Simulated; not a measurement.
Consider the formal exchange of groups at the Si–C bond: `S=C[SiH2][SeH]` + `O[SiH3]` → `O[SiH2][SiH2][SeH]` + `C=S`.

Computed with an electronic-structure code on PBE0-D4/def2-TZVP structures; ΔE is electronic, products minus reactants. CCSD(T)/CBS adds triple-zeta CCSD(T) − MP2 to the extrapolated MP2 energy (def2 sets, frozen cores). This one scheme is used for every species. DFT in def2-TZVPP. B3LYP here is the variant with VWN-RPA as its local correlation; programs differ in this. For Se outer-core shells are correlated without core-valence functions, which leaves a few kJ/mol of doubt a bond. Scalar relativity is left out up to krypton. Each species was taken in one conformer, which may not be the lowest.

`S=C[SiH2][SeH]`:

```xyz
8

S    -2.010   -0.940    1.580
C    -0.611   -0.905    0.783
Si    0.150    0.681    0.131
Se    0.292    0.603   -2.146
H    -0.083   -1.846    0.594
H     1.511    0.842    0.706
H    -0.734    1.818    0.466
H     1.484   -0.254   -2.114
```

`O[SiH3]`:

Cartesian coordinates in Å:
```
O -1.115 -0.385 -0.502
Si 0.362 -0.053 0.149
H -1.696 0.352 -0.692
H 1.179 0.808 -0.750
H 1.028 -1.363 0.333
H 0.241 0.641 1.461
```

`O[SiH2][SiH2][SeH]`:

Cartesian coordinates in Å:
```
O -1.791 -0.890 -0.484
Si -1.208 0.371 0.403
Si 1.093 0.007 0.662
Se 1.756 -0.816 -1.385
H -1.169 -1.253 -1.123
H -1.963 0.403 1.681
H -1.395 1.678 -0.291
H 1.897 1.199 1.043
H 1.408 -1.111 1.590
H 1.371 0.412 -2.096
```

`C=S`:

Z-matrix (Å, degrees):
```
C
S 1 1.599
H 1 1.090 2 122.2
H 1 1.090 2 122.2 3 -180.0
```

| level | ΔE (eV) |
| --- | --- |
| r2SCAN-D4 | -0.05 |
| B2PLYP | 0.04 |
| r2SCAN | -0.04 |
| PBE0 | -0.09 |
| B3LYP | 0.01 |
| HF/def2-TZVPP | 0.10 |
| SCS-MP2/def2-TZVPP | 0.10 |
| MP2/def2-QZVPP | 0.09 |

(1) What does CCSD(T)/CBS give? (Best estimate.)

Largest T1 diagnostic among the species: 0.016.

Results:

(1) The program gave: 0.00 eV. The listed levels differ from it by -0.05, 0.04, -0.04, -0.09, 0.01, 0.10, 0.10, 0.09 eV.

CCSD(T)/CBS has its own doubt, a few kJ/mol and more with outer-core shells, so smaller differences from it don't rank the levels.

Wall times of runs on species here (4 to 10 atoms): PBE0-D4/def2-TZVPP single point (4 runs), 0.6 to 3.2 s each on 2 to 4 threads; r2SCAN-D4/def2-TZVPP single point (4 runs), 1.4 to 4.9 s each on 2 to 4 threads; PBE0-D4/def2-TZVP relaxation (4 runs), 3.9 s to 2.6 min each on 2 to 4 threads; PBE0-D4/def2-TZVP vibrational analysis (2 runs), 12 to 22 s each on 2 threads; CCSD(T)/def2-QZVPP single point, 19 s on 2 threads; CCSD(T)/def2-TZVPP single point (4 runs), 1.8 to 98 s each on 2 to 4 threads. They ran on Arm Neoverse V1 or Intel Xeon Platinum 8488C (where recorded). Some hosts were shared, and the program was a development build.
